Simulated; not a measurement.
# Molecular dynamics of CH$_{7}$BFNOSi

Input:

```yaml
crystal:
  periodic: [false, false, false]
  atoms:
    - { symbol: C, position_ang: [0.475084, -2.82104, 0.455789] }
    - { symbol: B, position_ang: [0.531525, -1.262737, 0.808244] }
    - { symbol: O, position_ang: [-0.391997, -0.470396, 0.210917] }
    - { symbol: Si, position_ang: [-0.510076, 1.231137, 0.465417] }
    - { symbol: "N", position_ang: [1.064787, 1.95668, 0.193721] }
    - { symbol: F, position_ang: [-1.453389, 1.693094, -0.789863] }
    - { symbol: H, position_ang: [1.334928, -3.341426, 0.954503] }
    - { symbol: H, position_ang: [-0.443068, -3.287871, 0.890718] }
    - { symbol: H, position_ang: [0.552757, -2.997224, -0.633946] }
    - { symbol: H, position_ang: [1.235551, -0.730266, 1.598333] }
    - { symbol: H, position_ang: [-0.9723, 1.398591, 1.845355] }
    - { symbol: H, position_ang: [1.766928, 2.158449, 0.910566] }
    - { symbol: H, position_ang: [1.263484, 2.388245, -0.708813] }
basis:
  gaussian: { orbitals: STO-3G }
hamiltonian:
  xc: pbe
  dispersion: d4
md:
  timestep: 0.5
  n_steps: 266
  ensemble: nvt_nose_hoover
  temperature: 500.0
  initial_velocities: maxwell_boltzmann
  seed: 995355
  nose_hoover: { tau: 20.0, chain_length: 1 }
scf:
  lower_state_search: "off"
```

Launched with:

```bash
$ dft run input.yaml --threads 1 --pin off --max-ram 2048MiB --backend cpu --events-out ev --progress --plain --runs-dir out
```

It goes on from the last frame of an earlier run, with new velocities.

Output, in part (step lines, the closing report, with atoms numbered from 0):

```
md step     0: t =     0.00 fs  T =   500.0 K  F+E_penalty+E_count = -15747.99677901 eV  E_kin = 0.710930 eV  conserved = -15747.28584902 eV  (14 SCF iters)
[... lines left out ...]
Total energy: -15747.78400390 eV, -578.7203879118 hartree
Atom 0 at     0.439259    -2.825464     0.568568 Å, force     0.690312     1.109040     2.498505 eV/Å
Atom 1 at     0.622549    -1.271941     0.626564 Å, force    -1.684724     1.973774    -0.924559 eV/Å
Atom 2 at    -0.493399    -0.553478     0.198436 Å, force     1.189036    -0.003104     0.734631 eV/Å
Atom 3 at    -0.509708     1.221933     0.492818 Å, force    -0.829627    -0.673066    -2.149050 eV/Å
Atom 4 at     0.998411     2.114368     0.374053 Å, force     0.872899     0.046898     0.238262 eV/Å
Atom 5 at    -1.338602     1.691298    -0.931352 Å, force     0.799736    -0.395844     1.828386 eV/Å
Atom 6 at     0.142833    -3.113383    -0.385926 Å, force    -0.705193    -1.049313    -2.722898 eV/Å
Atom 7 at     1.306824    -3.403703     0.900520 Å, force     0.060074    -0.274128     0.130829 eV/Å
Atom 8 at    -0.431371    -2.988877     1.222401 Å, force    -0.009838    -0.672042     0.272713 eV/Å
Atom 9 at     1.538089    -0.629794     0.992257 Å, force     0.611904    -0.374735     0.305153 eV/Å
Atom 10 at    -1.262304     1.318938     1.757418 Å, force     0.300853     0.409267    -0.168671 eV/Å
Atom 11 at     1.767173     2.050471     1.125309 Å, force    -1.044284    -0.199362    -0.595356 eV/Å
Atom 12 at     1.485842     1.924031    -0.555214 Å, force    -0.251148     0.102614     0.552053 eV/Å
Dipole moment:     0.118618     0.248428     0.135891 e Å
```

The steps, from the saved trajectory:

| time (fs) | T (K) | potential energy less start (eV) | conserved less start (meV/atom) |
| --- | --- | --- | --- |
| 0 | 500 | 0.000 | 0.00 |
| 4 | 386 | 0.165 | 0.17 |
| 8 | 366 | 0.203 | 0.22 |
| 12 | 341 | 0.258 | 0.22 |
| 16 | 388 | 0.220 | 0.15 |
| 20 | 548 | 0.036 | 0.04 |
| 24 | 417 | 0.271 | 0.15 |
| 28 | 422 | 0.311 | 0.21 |
| 32 | 464 | 0.318 | 0.22 |
| 36 | 370 | 0.512 | 0.24 |
| 40 | 619 | 0.229 | 0.09 |
| 44 | 586 | 0.368 | 0.23 |
| 48 | 626 | 0.385 | 0.24 |
| 52 | 744 | 0.287 | 0.23 |
| 56 | 539 | 0.611 | 0.42 |
| 60 | 644 | 0.474 | 0.27 |
| 64 | 478 | 0.706 | 0.18 |
| 68 | 438 | 0.761 | 0.13 |
| 72 | 722 | 0.366 | 0.11 |
| 76 | 638 | 0.476 | 0.31 |
| 80 | 665 | 0.402 | 0.35 |
| 84 | 562 | 0.479 | 0.34 |
| 88 | 405 | 0.645 | 0.25 |
| 92 | 609 | 0.304 | 0.08 |
| 96 | 626 | 0.204 | 0.16 |
| 100 | 648 | 0.083 | 0.05 |
| 104 | 513 | 0.176 | 0.01 |
| 108 | 263 | 0.472 | 0.20 |
| 112 | 278 | 0.416 | 0.22 |
| 116 | 317 | 0.332 | 0.20 |
| 120 | 408 | 0.184 | 0.04 |
| 124 | 419 | 0.159 | 0.00 |
| 128 | 353 | 0.256 | 0.05 |
| 132 | 400 | 0.201 | 0.02 |

The run went to its last step. The conserved energy stayed within 0.48 meV per atom of its start (net change 0.11 meV per atom), so the integration is sound. A run of 0.13 ps of so small a system gives no equilibrium averages. Limits of this set-up: minimal basis.

The same pairs are bonded in the first frame and the last. Pairs count as bonded within 1.25 times the sum of covalent radii (0.12 Å more for H–H).

Last frame:

```xyz
13
Properties=species:S:1:pos:R:3
C 0.439 -2.825 0.569
B 0.623 -1.272 0.627
O -0.493 -0.553 0.198
Si -0.510 1.222 0.493
N 0.998 2.114 0.374
F -1.339 1.691 -0.931
H 0.143 -3.113 -0.386
H 1.307 -3.404 0.900
H -0.431 -2.989 1.222
H 1.538 -0.630 0.992
H -1.262 1.319 1.757
H 1.767 2.050 1.125
H 1.486 1.924 -0.555
```

Run time: 6.9 min on 1 thread of Intel(R) Xeon(R) 6975P-C (Granite Rapids), on a shared host, peak memory 0.11 GiB.
